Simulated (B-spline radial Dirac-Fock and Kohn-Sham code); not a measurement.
**Successive ionisation energies of fermium: Dirac-Fock against NIST**

Method: multi-electron Dirac-Fock with separately optimised hole states, Breit and Lamb-shift corrections added in first order. Computed with a B-spline atomic structure program. Each value is the difference of the configuration-average energies of two neighbouring ions in their tabulated ground configurations. No correlation. NIST's values refer to the lowest levels; many for high charge states are themselves semi-empirical or theoretical. Where a p, d or f shell is open in either ion the computed value averages over both j values and all terms, while the table refers to the lowest levels; that difference holds spin-orbit splitting (largest in heavy or highly charged ions), term energies where several electrons share open shells, and correlation, and it can reach 10 % or more.

```
  ion      configuration  computed (eV)  NIST (eV)         kind  NIST − computed (eV)
Fm⁵⁵⁺           [Kr] 4d9         3517.9   3480 ± 5  theoretical                -37.90
Fm⁵⁶⁺           [Kr] 4d8         3599.6   3561 ± 5  theoretical                -38.59
Fm⁵⁷⁺           [Kr] 4d7         3681.9   3647 ± 6  theoretical                -34.91
Fm⁵⁸⁺           [Kr] 4d6         3764.8   3730 ± 6  theoretical                -34.85
Fm⁵⁹⁺           [Kr] 4d5         3848.4   3810 ± 7  theoretical                -38.42
Fm⁶⁰⁺           [Kr] 4d4         3932.6  3986 ± 10  theoretical                +53.38
Fm⁶¹⁺           [Kr] 4d3         4017.4  4070 ± 12  theoretical                +52.55
Fm⁶²⁺           [Kr] 4d2         4102.9  4160 ± 15  theoretical                +57.10
Fm⁶³⁺           [Kr] 4d1         4189.0  4245 ± 19  theoretical                +56.01
Fm⁶⁴⁺  [Ar] 3d10 4s2 4p6         4747.4  4586 ± 24  theoretical               -161.37
Fm⁶⁵⁺  [Ar] 3d10 4s2 4p5         4833.2  4670 ± 30  theoretical               -163.18
Fm⁶⁶⁺  [Ar] 3d10 4s2 4p4         4919.5  4760 ± 40  theoretical               -159.47
Fm⁶⁷⁺  [Ar] 3d10 4s2 4p3         5006.2  4840 ± 40  theoretical               -166.24
Fm⁶⁸⁺  [Ar] 3d10 4s2 4p2         5093.5  5420 ± 50  theoretical               +326.50
Fm⁶⁹⁺  [Ar] 3d10 4s2 4p1         5181.3  5510 ± 50  theoretical               +328.75
Fm⁷⁰⁺      [Ar] 3d10 4s2         5763.5  5760 ± 60  theoretical                 -3.52
Fm⁷¹⁺      [Ar] 3d10 4s1         5859.9  5860 ± 60  theoretical                 +0.06
Fm⁷²⁺          [Ar] 3d10         9307.2  9200 ± 70  theoretical               -107.20
Fm⁷³⁺           [Ar] 3d9         9499.6  9370 ± 90  theoretical               -129.55
```

Q: Where in this range is the largest relative jump, and why?

A: From Fm⁷¹⁺ (5859.9 eV) to Fm⁷²⁺ (9307.2 eV), a factor of 1.59. The configuration goes from [Ar] 3d10 4s1 to [Ar] 3d10, so the next electron comes out of a deeper subshell.
